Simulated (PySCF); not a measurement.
The PySCF input:
```python
from pyscf import gto, scf, cc

mol = gto.M(
    atom='''
O     1.65943916   -0.41995957    0.20770173
C     0.57320951   -0.15369142    0.08329200
S    -0.95546310    0.29395335   -0.18938823
H    -1.42736083   -0.42142851    0.86884578
''',
    basis='def2-svp',
    charge=1,
    verbose=4,
)

mf = scf.RHF(mol)
mf.kernel()

mycc = cc.CCSD(mf, frozen=8)
mycc.kernel()
et = mycc.ccsd_t()
print('E(CCSD(T)) = %.10f' % (mycc.e_tot + et))
mf.analyze()
```

Question: What does this run give for the SCF-reference HOMO-LUMO gap, SCF-reference HOMO energy, nuclear repulsion energy?

Answer: 
```
Item                              Value
---------------------------  ----------
SCF-reference HOMO-LUMO gap    14.22 eV
SCF-reference HOMO energy     -19.24 eV
nuclear repulsion energy     87.7575 Eh
```
